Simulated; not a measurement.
Spin states of Nb(O)Cl2 ([O]=[Nb]([Cl])[Cl]). Each multiplicity (2, 4) was relaxed separately from this start (or a copy with other small noise):

```xyz
4

Nb     0.1103    -0.0333    -0.0184
O      1.5809    -0.7113    -0.4009
Cl    -0.7695    -0.3526     1.9245
Cl    -0.9217     1.0972    -1.5053
```

Charge 0. Energies are electronic, without zero-point terms. Only these multiplicities were tried. The multiplicity alone is fixed; the spatial state is the one that the search reached.

Give the order of the spin states from PBE0/def2-TZVP with def2 ECPs (unrestricted).

Doublet < quartet. The doublet lies lowest; the quartet follows 77.8 kcal/mol above it.

```tsv
state	ΔE (kcal/mol)	<S²>	point group	bonding	Hessian
doublet	0.0	0.76	C2v	same bonds, trigonal planar	very flat minimum (lowest mode 9 cm⁻¹; its symmetry is not resolved)
quartet	77.8	3.76	C2v	same bonds, trigonal planar	minimum
```

- doublet: distances Nb1–O2 1.679 Å, Nb1–Cl3 2.295 Å, Nb1–Cl4 2.295 Å; angles at Nb1 115, 115, 130°.
- quartet: distances Nb1–O2 1.907 Å, Nb1–Cl3 2.289 Å, Nb1–Cl4 2.289 Å; angles at Nb1 113, 123, 123°.

Spin–orbit coupling is left out, which matters for heavy atoms.
